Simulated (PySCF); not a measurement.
Input for PySCF:
```python
from pyscf import gto, scf, dft, solvent

mol = gto.M(
    atom='''
N    -0.00000000   -0.00000000   -1.07058932
P     0.00000000    0.00000000    0.38043654
H     0.00000000    0.00000000    1.78757714
''',
    basis='def2-tzvp',
    charge=1,
    verbose=4,
)

mf = dft.RKS(mol)
mf.xc = 'm062x'
mf.kernel()
```

**Question.** Predict the number of basis functions from M062X/def2-TZVP run with PySCF.

**Answer.** 74

**Question.** Give the nuclear repulsion energy at the level M062X/def2-TZVP.

**Answer.** 45.2296 Eh

**Question.** Predict the total energy from M062X/def2-TZVP.

**Answer.** -396.2125 Eh

**Question.** What is the computed Mulliken (on the basis functions themselves) charges in atom order (M062X/def2-TZVP)?

**Answer.** N1 0.03, P2 0.64, H3 0.33

**Question.** What HOMO energy does M062X/def2-TZVP give?

**Answer.** -18.85 eV
